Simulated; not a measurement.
Values are calculated unless marked as measured or tabulated.
Species: Sb2+. Configuration: [Kr] 4d10 5s1.75 5p1 5d0.25 (fractional occupations, a model configuration).

Level of theory: scalar-relativistic Kohn-Sham, SOGGA, spin-polarised, spherical densities, finite nucleus; open shells are filled with parallel spins first (spin-orbit coupling, left out, can overturn this in heavy ions); Fermi nuclear charge, rms radius 4.6802 fm (a radial shooting solver on a logarithmic mesh with Libxc functionals).

Energy parts (eV):
part                       energy
total                 -176248.460
kinetic                184321.454
electron-nucleus      -425415.982
Hartree                 69372.405
exchange-correlation    -4526.338

Orbitals (lengths in bohr, moments of r in powers of bohr; <r^-3> diverges for s and p1/2; r(max) is where P^2 peaks):
orbital  occ.  eigenvalue (eV)   r(max)      <r^4>  <r^-3>     <r^2>
1s up       1        -30307.60  0.01836  3.129e-06       -  0.001095
1s down     1        -30307.56  0.01836  3.129e-06       -  0.001095
2s up       1        -4628.714   0.1037  0.0005405       -   0.01774
2s down     1        -4628.693   0.1037  0.0005405       -   0.01774
2p up       3        -4158.351  0.08306  0.0003892    5034   0.01401
2p down     3        -4158.319  0.08306  0.0003892    5033   0.01401
3s up       1        -922.9232   0.3001    0.02383       -    0.1250
3s down     1        -922.8846   0.3001    0.02383       -    0.1250
3p up       3        -769.5685   0.2935    0.02513   942.1    0.1255
3p down     3        -769.5262   0.2935    0.02513   942.1    0.1255
3d up       5        -535.2969   0.2442    0.02253   129.8    0.1107
3d down     5        -535.2571   0.2442    0.02253   129.8    0.1107
4s up       1        -168.1022   0.7226     0.7428       -    0.7074
4s down     1        -168.0124   0.7226     0.7412       -    0.7070
4p up       3        -121.1220   0.7623      1.061   175.0    0.8293
4p down     3        -121.0184   0.7624      1.055   175.1    0.8278
4d up       5         -52.8767   0.8469      2.741   17.05     1.243
4d down     5         -52.6512   0.8464      2.649   17.18     1.227
5s up       1         -30.6765    1.844      35.02       -     4.857
5s down  0.75         -29.3175    1.825      34.56       -     4.807
5p up       1         -21.2448    2.160      71.22   18.40     6.853
5p down     0         -19.7660    2.143      72.96   18.67     6.902
5d up    0.25         -10.2258    3.153      384.8   1.153     15.66

The highest occupied level is 5d up at -10.226 eV. The configuration is held as typed, so some empty levels lie below it. Spin moment in Bohr magnetons: 1.5. The spin density at the nucleus is 12.91 e/bohr^3 (1s -0.06, 2s 0.05, 3s 0.01, 4s 0.02, 5s 12.90).

The run behind this took 0.21 s on one thread (processor not recorded).
